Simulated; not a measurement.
Values are calculated unless marked as measured or tabulated.
Species: B. Configuration: [He] 2s1.75 2p1 3s0.25 (fractional occupations, a model configuration). Level of theory: Dirac Kohn-Sham, LDA (Slater exchange, Perdew-Wang correlation), spin-unpolarised, spherical densities, point nucleus; open shells fill j = l - 1/2 first (a radial shooting solver on a logarithmic mesh with Libxc functionals).

Normalised radial functions P(r) = r R(r) (large component), r in bohr:

```
   r/bohr * 1s1/2, o 2p3/2 (the largest magnitude, 1.56, reaches the edge; | marks zero, & curves that meet)
  0.01003 o      *
  0.01296 o        *
  0.01661 o          *
  0.02145 o             *
  0.02749 o                *
  0.03551 o                     *
   0.0455 o                         *
  0.05877 o                               *
  0.07532 |o                                    *
  0.09729 |o                                          *
   0.1257 | o                                              *
    0.161 | o                                                  *
    0.208 |  o                                                   *
   0.2666 |    o                                                *
   0.3444 |      o                                        *
   0.4413 |         o                             *
     0.57 |            o               *
   0.7305 |               o  *
   0.9436 |         *         o
    1.219 |   *                 o
    1.562 |*                     o
    2.018 *                    o
    2.586 *                 o
     3.34 *            o
     4.28 *       o
    5.529 *   o
    7.085 * o
    9.152 *o
    11.82 &
    15.15 &
    19.57 &
    25.08 &
```

1s1/2: eigenvalue -180.76 eV, 0 radial nodes, <r> = 0.332 bohr, 90 % of the charge inside 0.598 bohr. 2p3/2 (empty): eigenvalue -5.076 eV, 0 radial nodes, <r> = 2.16 bohr, 90 % of the charge inside 3.69 bohr.

The calculation behind this took 0.05 s of wall time on one thread of AMD EPYC 7R43. The host was shared with other jobs.
